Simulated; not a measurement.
Total energies of BeMe(vinyl) (C3H6Be) from the program at PBE0-D4/def2-TZVPD, gas phase (1 Eh = 27.2114 eV = 2625.5 kJ/mol). The reference geometry is relaxed at PBE0-D4/def2-TZVP.

```json
{"state": "charge 0 singlet", "geometry": "reference", "energy (Eh)": "-132.51825"}
{"state": "charge -1 doublet", "geometry": "reference", "energy (Eh)": "-132.48985"}
{"state": "free Be atom (singlet)", "geometry": "–", "energy (Eh)": "-14.63549"}
{"state": "free C atom (triplet)", "geometry": "–", "energy (Eh)": "-37.80543"}
{"state": "free H atom (doublet)", "geometry": "–", "energy (Eh)": "-0.50104"}
```

Question: Work out the vertical electron affinity, to the doublet.

Answer: E(charge 0 singlet) − E(charge -1 doublet) = -132.51825 − (-132.48985) = -0.02840 Eh = -0.77 eV; negative, so the extra electron isn't bound.

Question: What is the binding energy per atom against free atoms?

Answer: Atoms: 1 × (-14.63549) + 3 × (-37.80543) + 6 × (-0.50104) = -131.05802 Eh. Binding: -131.05802 − (-132.51825) = 1.46023 Eh = 39.73 eV, or 3.97 eV for each of 10 atoms (no zero-point energy, no counterpoise term).

At PBE0-D4/def2-TZVPD the highest occupied level of the charge -1 doublet lies above zero (up to 2.08 eV). By energy differences it is unbound by 0.77 eV (vertical, against the charge 0 singlet, at PBE0-D4/def2-TZVPD) and held by the finite basis.

Of two timed runs behind this (PBE0-D4/def2-TZVPD single point; inputs of 10 atoms), the shorter took 7 s of wall time and the longer 32 s, on 4 threads of Intel Xeon at 2.5 GHz. Launch command: `dft run in.yaml --threads 4 --pin off --events-out ev --progress --plain --max-ram 3916MiB`. The hosts were shared, so the times are rough. The program was a development build.
